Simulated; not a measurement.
The curium ion Cm10+, 86 electrons, occupied as [Hg] 5f4 6p2.

All-electron calculation, scalar-relativistic Kohn-Sham, r2SCAN, spin-unpolarised, spherical densities, finite nucleus; meta-GGA in the generalised Kohn-Sham scheme; Fermi nuclear charge, rms radius 5.8153 fm. Program: a radial shooting solver on a logarithmic mesh with Libxc functionals.

Energy parts (hartree):
total: -31177.4527
kinetic: 37315.9129
electron-nucleus: -79022.2658
Hartree: 11033.1461
exchange-correlation: -504.2459

Orbitals (lengths in bohr, moments of r in powers of bohr; r(max) is where P^2 peaks):
| orbital | occ. | eigenvalue (hartree) | r(max) |
|---|---|---|---|
| 1s | 2 | -4740.568 | 0.007508 |
| 2s | 2 | -907.2308 | 0.04517 |
| 2p | 6 | -743.3138 | 0.03908 |
| 3s | 2 | -237.0953 | 0.1282 |
| 3p | 6 | -191.9028 | 0.1320 |
| 3d | 10 | -155.0628 | 0.1082 |
| 4s | 2 | -66.47898 | 0.2848 |
| 4p | 6 | -51.68830 | 0.3062 |
| 4d | 10 | -37.59491 | 0.3089 |
| 4f | 14 | -23.01653 | 0.2666 |
| 5s | 2 | -19.42338 | 0.5857 |
| 5p | 6 | -14.73632 | 0.6508 |
| 5d | 10 | -9.94083 | 0.7256 |
| 6s | 2 | -7.02009 | 1.185 |
| 6p | 2 | -5.60389 | 1.359 |
| 5f | 4 | -5.38472 | 0.8677 |

The highest occupied level is 5f at -146.53 eV. The electron density at the nucleus is 9.648e+06 e/bohr^3 (large components only). The density falls to 0.001 e/bohr^3 at r = 2.65 bohr. For comparison, the ionisation energy in NIST's Atomic Spectra Database is 167 eV (theoretical). In exact Kohn-Sham theory the highest level is minus the ionisation energy, but local and semilocal functionals leave it too shallow, through self-interaction and a potential that decays too fast; potentials with the right tail come closer. Summed over all electrons, <r^2> = 27.93 bohr^2, which gives a Langevin (diamagnetic) susceptibility term of -22.1 x 10^-6 cm^3/mol.

Beside tabulated values, note that spin-unpolarised runs miss the spin-polarisation part of the exchange energy of open shells, and scalar-relativistic runs lack spin-orbit coupling.

Timing: the run behind this took 0.18 s on one thread (processor not recorded).
